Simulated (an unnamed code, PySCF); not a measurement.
Compounds of Si with 4 ligands, in which Cl is traded for OH. Quantity: Cl-Si bond dissociation enthalpy, 298 K, in kcal/mol. Geometries: B3LYP-D3(BJ)/def2-TZVP minima from the unnamed code, one conformer each, not searched for the lowest. Frequencies are from the unnamed code or PySCF. Cores are frozen in the correlated levels unless marked. UHF or UKS for open shells. Spin-orbit coupling is left out. No relativistic terms. CBS(X,Y): correlation extrapolated as X^-3; Hartree-Fock from the larger set. [CCSD(T)-MP2]/basis is that difference in the basis named. Rows marked 298 K are enthalpies with B3LYP-D3(BJ) harmonic zero-point and thermal terms. The first level has limits of its own.

| n(OH) | species (SMILES) | RI-MP2/CBS(cc-pV(T+d)Z,cc-pV(Q+d)Z)+[CCSD(T)-MP2]/cc-pV(T+d)Z (unnamed code) | PBE/def2-TZVPD (unnamed code) | PBE0-D4/def2-TZVPD (unnamed code + dftd4) |
|---|---|---|---|---|
| 0 | Cl[Si](Cl)(Cl)Cl, to Cl[Si](Cl)Cl + Cl atom | 111.7 | 104.5 | 107.4 |
| 1 | O[Si](Cl)(Cl)Cl, to O[Si](Cl)Cl + Cl atom | 114.6 | 107.3 | 110.4 |
| 2 | O[Si](O)(Cl)Cl, to O[Si](O)Cl + Cl atom | ? | ? | ? |
| 3 | O[Si](O)(O)Cl, to O[Si](O)O + Cl atom | 121.0 | 113.5 | 116.9 |

Task: Fit a straight line through the known rows at each level by least squares, predict the withheld row (n(OH) = 2), and compare with the run.

Result: 
- The known rows have mean n(OH) = 1.33333 and Σ(n(OH) - mean)² = 4.6667.
- RI-MP2/CBS(cc-pV(T+d)Z,cc-pV(Q+d)Z)+[CCSD(T)-MP2]/cc-pV(T+d)Z: mean 115.767, Σ(n(OH) - mean)(y - mean) = 14.533, slope 3.114 kcal/mol a step; the line gives 115.767 + (3.114)×(2 - 1.33333) = 117.8; the run gives 117.6, -0.2 from the line, whose largest residual on the known rows is 0.1.
- PBE/def2-TZVPD: mean 108.433, Σ(n(OH) - mean)(y - mean) = 14.067, slope 3.014 kcal/mol a step; the line gives 108.433 + (3.014)×(2 - 1.33333) = 110.4; the run gives 110.4, +0.0 from the line, whose largest residual on the known rows is 0.1.
- PBE0-D4/def2-TZVPD: mean 111.567, Σ(n(OH) - mean)(y - mean) = 14.833, slope 3.178 kcal/mol a step; the line gives 111.567 + (3.178)×(2 - 1.33333) = 113.7; the run gives 113.5, -0.2 from the line, whose largest residual on the known rows is 0.1.
- PBE minus the first level along the series: -7.2, -7.3, -7.2, -7.5 kcal/mol.
